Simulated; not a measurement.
Input (PBE/def2-TZVPD):

Input:
```yaml
crystal:
  periodic: [false, false, false]
  atoms:
    - {symbol: C, position_ang: [2.55019524, -0.17713440, -0.02550029]}
    - {symbol: C, position_ang: [1.13854011, -0.64267488, -0.20346383]}
    - {symbol: C, position_ang: [0.02169370, 0.08751292, -0.23382089]}
    - {symbol: C, position_ang: [-0.01830150, 1.58444994, -0.09763968]}
    - {symbol: C, position_ang: [-1.32054479, -0.58008564, -0.40971188]}
    - {symbol: C, position_ang: [-2.24630246, -0.43967619, 0.80422641]}
    - {symbol: H, position_ang: [2.99502359, -0.62478543, 0.86860053]}
    - {symbol: H, position_ang: [3.17155275, -0.48860569, -0.87059676]}
    - {symbol: H, position_ang: [2.63548184, 0.90382861, 0.07071613]}
    - {symbol: H, position_ang: [1.02748482, -1.71829226, -0.31878792]}
    - {symbol: H, position_ang: [-0.60572647, 2.02427917, -0.90927340]}
    - {symbol: H, position_ang: [0.96965149, 2.03852763, -0.11485842]}
    - {symbol: H, position_ang: [-0.50320171, 1.88304900, 0.83580681]}
    - {symbol: H, position_ang: [-1.82215177, -0.15110559, -1.28533748]}
    - {symbol: H, position_ang: [-1.16809339, -1.63987358, -0.62464721]}
    - {symbol: H, position_ang: [-2.48756066, 0.60418819, 1.01043230]}
    - {symbol: H, position_ang: [-1.77724524, -0.85805533, 1.69709819]}
    - {symbol: H, position_ang: [-3.18689703, -0.96750533, 0.63630811]}
basis:
  gaussian:
    orbitals: def2-TZVPD
hamiltonian:
  xc: {name: PBE}
total_charge: 1
magnetization: {spin_polarized: true, initial_magnetization: 1}
```

Output:

```
Functional definition: PBE
integrals: 0.31 GiB planned
1656 factors; their error is unknown
0.49 GiB of the device are held for the grids
2.03 GiB of device memory are held for the factors and their scratch space
mean field: 2.75 GiB planned
mean field evaluation 1: about -6375.6171 eV, gradient 7.5e1 eV
mean field evaluation 2: about -6334.7571 eV, gradient 1.1e2 eV
mean field evaluation 4: about -6401.8206 eV, gradient 1.1e1 eV
mean field evaluation 8: about -6402.4226 eV, gradient 4.5e-1 eV
mean field evaluation 16: about -6402.3422 eV, gradient 2.0e-3 eV
mean field -6402.34220525 eV, -235.2817363797 hartree, gradient 7.8e-5 eV, S^2 0.752053; 2 other end points of the search recorded, 0 dependent functions left out
reference -6402.34225701 eV, -235.2817382816 hartree; 24, 23 occupied and 306, 307 virtual orbitals, 1656 factors
Total energy: -6402.34225701 eV, -235.2817382816 hartree
```

This state (charge 1, doublet) is run at the relaxed geometry of the species with charge 0 and multiplicity 1.
